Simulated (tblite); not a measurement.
Level: GFN2-xTB in tblite, geometry and Hessian alike; calculated harmonic values, unscaled, isolated species. Errors from tens to a few hundred cm⁻¹ against measured bands are possible. Modes of hydrogen on silicon can be 10 to 20 % off. One conformer each. Thermal functions are those of the rigid rotor and harmonic oscillator, without mixing of conformers.

Question: Order these by their ideal-gas entropy at 298.15 K and 1 bar, highest first (cal/(mol K)).
A. `C#C[C@@H]([SiH3])[C@H](C)[SiH3]`
B. `C([Si@@H]([SiH3])C#C)(C)C`
C. `[SiH3]/C=C/[SiH2]C1CC1`
D. `ClC[C@@H]1CC[SiH2]O1`
E. `CO/C(=C/Cl)C[SiH3]`

Answer: B (108.1), C (104.3), A (102.4), E (98.4), D (90.1).

```json
{"SMILES": "C#C[Si@H]([SiH3])C(C)C", "atoms": "19", "mass (u)": "128.05", "symmetry number": "1", "modes under 300 cm⁻¹": "10", "ZPE (kcal/mol)": "90.2", "S translation (cal/(mol K))": "40.5", "S rotation": "29.4", "S vibration": "38.2", "S": "108.1", "Cp": "44.1"}
{"SMILES": "[SiH3]/C=C/[SiH2]C1CC1", "atoms": "19", "mass (u)": "128.05", "symmetry number": "1", "modes under 300 cm⁻¹": "8", "ZPE (kcal/mol)": "89.4", "S translation (cal/(mol K))": "40.5", "S rotation": "29.7", "S vibration": "34.2", "S": "104.3", "Cp": "40.9"}
{"SMILES": "C#C[C@@H]([SiH3])[C@H](C)[SiH3]", "atoms": "19", "mass (u)": "128.05", "symmetry number": "1", "modes under 300 cm⁻¹": "8", "ZPE (kcal/mol)": "87.3", "S translation (cal/(mol K))": "40.5", "S rotation": "29.3", "S vibration": "32.6", "S": "102.4", "Cp": "44.0"}
{"SMILES": "CO/C(=C/Cl)C[SiH3]", "atoms": "16", "mass (u)": "136.01", "symmetry number": "1", "modes under 300 cm⁻¹": "8", "ZPE (kcal/mol)": "72.3", "S translation (cal/(mol K))": "40.7", "S rotation": "29.5", "S vibration": "28.2", "S": "98.4", "Cp": "36.7"}
{"SMILES": "ClC[C@@H]1CC[SiH2]O1", "atoms": "16", "mass (u)": "136.01", "symmetry number": "1", "modes under 300 cm⁻¹": "4", "ZPE (kcal/mol)": "76.5", "S translation (cal/(mol K))": "40.7", "S rotation": "28.9", "S vibration": "20.5", "S": "90.1", "Cp": "32.1"}
```

Entropies and Cp are for 298.15 K and 1 bar.

Cost: 5 timed runs behind this (GFN2-xTB harmonic vibrations; inputs of 16 to 19 atoms) needed 0.58 to 1.4 s of wall time each (median 1.3 s), on one thread of Arm Neoverse N1 or Arm Neoverse V1. The hosts were shared with other jobs, which can slow a run.
